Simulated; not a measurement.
Consider the redistribution: `[NH2][SnH2][NH2]` + `FB(Cl)C[SiH3]` → `[NH2][SnH2][CH2][SiH3]` + `NB(F)Cl`.

Gas-phase electronic energies from the program, PBE0-D4/def2-TZVP geometries. CCSD(T)/CBS adds triple-zeta CCSD(T) − MP2 to the extrapolated MP2 energy (def2 sets, frozen cores). DFT in def2-TZVPP. B3LYP here is the variant with VWN-RPA as its local correlation; programs differ in this. Elements past krypton have def2 core potentials. For Sn outer-core shells are correlated without core-valence functions, which leaves a few kJ/mol of doubt a bond. One conformer a species, not always the lowest.

`[NH2][SnH2][NH2]`:

Z-matrix (Å, degrees):
```
Sn
N 1 2.021
N 1 2.021 2 101.5
H 1 1.714 2 116.6 3 -113.5
H 1 1.714 2 105.2 3 121.9
H 2 1.012 1 113.6 3 65.3
H 2 1.011 1 114.6 3 -169.7
H 3 1.012 1 113.7 2 65.5
H 3 1.011 1 114.6 2 -169.4
```

`FB(Cl)C[SiH3]`:

Z-matrix (Å, degrees):
```
C
Si 1 1.890
B 1 1.542 2 111.6
H 1 1.094 2 106.9 3 -121.3
H 1 1.093 2 106.1 3 121.9
H 2 1.486 1 109.3 3 176.7
H 2 1.485 1 110.0 3 -63.3
H 2 1.486 1 110.1 3 57.0
Cl 3 1.761 1 122.2 2 85.4
F 3 1.321 1 121.3 2 -92.3
```

`[NH2][SnH2][CH2][SiH3]`:

```xyz
13

N     2.096   -0.620   -0.428
Sn    1.029    1.109   -0.436
C    -1.041    0.813    0.103
Si   -1.422   -0.959    0.530
H     2.136   -1.071    0.477
H     1.765   -1.307   -1.094
H     1.789    2.126    0.706
H     1.141    1.713   -2.029
H    -1.660    1.141   -0.736
H    -1.264    1.462    0.954
H    -0.575   -1.415    1.667
H    -2.848   -1.145    0.919
H    -1.146   -1.846   -0.634
```

`NB(F)Cl`:

```xyz
6

N     0.750   -0.121    0.185
B    -0.571    0.017   -0.216
F    -1.067   -0.745   -1.185
Cl   -1.637    1.203    0.540
H     1.157    0.438    0.913
H     1.368   -0.792   -0.237
```

| level | ΔE (kJ/mol) | difference from CCSD(T)/CBS |
| --- | --- | --- |
| PBE-D4 | -89.1 | 1.0 |
| r2SCAN-D4 | -89.7 | 0.4 |
| PBE0-D4 | -92.6 | -2.5 |
| B3LYP-D4 | -91.4 | -1.3 |
| ωB97X-V | -88.1 | 2.0 |
| ωB97M-V | -91.2 | -1.1 |
| B2PLYP | -89.2 | 0.9 |
| PBE | -87.2 | 2.9 |
| r2SCAN | -89.1 | 1.0 |
| PBE0 | -90.9 | -0.8 |
| B3LYP | -88.4 | 1.7 |
| HF/def2-TZVPP | -89.9 | 0.2 |
| MP2/def2-TZVPP | -92.4 | -2.3 |
| SCS-MP2/def2-TZVPP | -90.2 | -0.1 |
| CCSD/def2-TZVPP | -91.3 | -1.2 |
| CCSD(T)/def2-TZVPP | -90.9 | -0.8 |
| HF/def2-QZVPP | -89.0 | 1.1 |
| MP2/def2-QZVPP | -91.7 | -1.6 |
| SCS-MP2/def2-QZVPP | -89.5 | 0.6 |
| HF/CBS(def2) | -88.8 | 1.3 |
| MP2/CBS(def2) | -91.6 | -1.5 |
| CCSD/CBS(def2) | -90.5 | -0.4 |
| CCSD(T)/CBS | -90.1 | 0 |

Largest T1 diagnostic among the species: 0.012.

From PBE to PBE0 (25 % exact exchange), in def2-TZVPP and without D4, ΔE moves by −3.7 kJ/mol.

CCSD(T)/CBS has its own doubt, a few kJ/mol and more with outer-core shells, so smaller differences from it don't rank the levels.

Wall-clock times of runs on species here (6 to 13 atoms): PBE-D4/def2-TZVPP single point (4 runs), 0.6 to 3.3 s each; B97M-V/def2-TZVPP single point (2 runs), 1.6 to 6 s each; r2SCAN-D4/def2-TZVPP single point (4 runs), 0.95 to 7 s each; wB97M-V/def2-TZVPP single point (4 runs), 2.1 to 16 s each; PBE0-D4/def2-TZVP relaxation (4 runs), 6.5 s to 3.1 min each; CCSD(T)/def2-TZVPP single point (4 runs), 16 s to 6 min each. They ran on 2 to 4 threads of various AMD EPYC and Arm Neoverse processors (where recorded). Some hosts were shared with other jobs. The program was a development build.
